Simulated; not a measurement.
Reactions of BH$_{7}$NPSi (`B[SiH](N)P`).

Isolated molecules relaxed with PBE0-D4/def2-TZVP; ΔE leaves out vibrations. CBS: MP2 limit from def2 TZ/QZ plus the TZ coupled-cluster correction, frozen cores. This one scheme is used for every species. For As outer-core shells are correlated without core-valence functions, which leaves a few kJ/mol of doubt a bond. Scalar relativity is left out up to krypton. Each species was taken in one conformer, which may not be the lowest. Close contacts that the SMILES don't draw, and that count in the energies: Cl···B 2.18 Å in `B[SiH](N)Cl`.

| reaction | MP2/CBS(def2) (kcal/mol) | CCSD/CBS(def2) (kcal/mol) |
| --- | --- | --- |
| `B[SiH](N)P` + `[SiH3]C[AsH2]` → `B[AsH]C[SiH3]` + `N[SiH2]P` | -8.9 | -10.3 |
| `B[SiH](N)P` + `FCC(F)Cl` → `BCC(F)Cl` + `N[SiH](F)P` | -66.6 | -66.7 |
| `B[SiH](N)P` + `F[SiH3]` → `B[SiH](N)[SiH2]F` + PH₃ | 12.7 | 7.2 |
| `B[SiH](N)P` + `C[Si](C)(O)Cl` → `C[Si](C)(O)P` + `B[SiH](N)Cl` | 6.6 | 5.9 |
| `B[SiH](N)P` + PH₃ → `PP` + `B[SiH2]N` | 9.5 | 5.9 |
| `B[SiH](N)P` + H–F → `N[SiH](F)P` + BH₃ | -38.8 | -41.8 |
| `B[SiH](N)P` → `NPB[SiH3]` | 14.3 | 11.8 |

Problem. Give the CCSD(T)/CBS values in the same order. (An estimate is asked.)

Solution. The program gave: -8.6, -64.2, 9.5, 6.3, 8.3, -38.8, 12.7 kcal/mol.

Largest T1 diagnostic: 0.017, for `NPB[SiH3]`.

Wall-clock times of runs on species here (2 to 14 atoms): PBE0-D4/def2-TZVP relaxation (18 runs), 0.76 s to 2.7 min each; PBE0-D4/def2-TZVP vibrational analysis (15 runs), 1.2 s to 3.8 min each. They ran on 2 to 4 threads of various AMD EPYC and Arm Neoverse processors (where recorded). Some hosts were shared, so the times are rough. The program was a development build.
